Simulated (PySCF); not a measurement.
Isomers of C3H8Si. Gas-phase values, no solvent. One relaxed conformer stands for each flexible species; it need not be the lowest. Strings in code marks are SMILES.

The LUMO from two functionals at the same geometries (PBE0-D3(BJ)/def2-TZVP), both in PySCF: PBE-D3(BJ)/def2-TZVP and PBE0-D3(BJ)/def2-TZVP. 

```csv
species,PBE0-D3(BJ)/def2-TZVP (eV)
`C(/C)=[SiH]\C`,-0.50
`C/[SiH]=C\C`,-0.48
`CCC=[SiH2]` (C–C–C–Si torsion 119°),-1.05
`C/C=C\[SiH3]`,-0.41
```

**Question.** What does PBE-D3(BJ)/def2-TZVP give for each?

**Answer.** 
- `C(/C)=[SiH]\C`: -1.33
- `C/[SiH]=C\C`: -1.31
- `CCC=[SiH2]` (C–C–C–Si torsion 119°): -1.87
- `C/C=C\[SiH3]`: -1.38
Over these rows, drawn at random from the members with no instability flagged (it was tested for open shells, ions and some series alone), PBE minus PBE0-D3(BJ): mean -0.86 eV, from -0.97 eV to -0.82 eV.
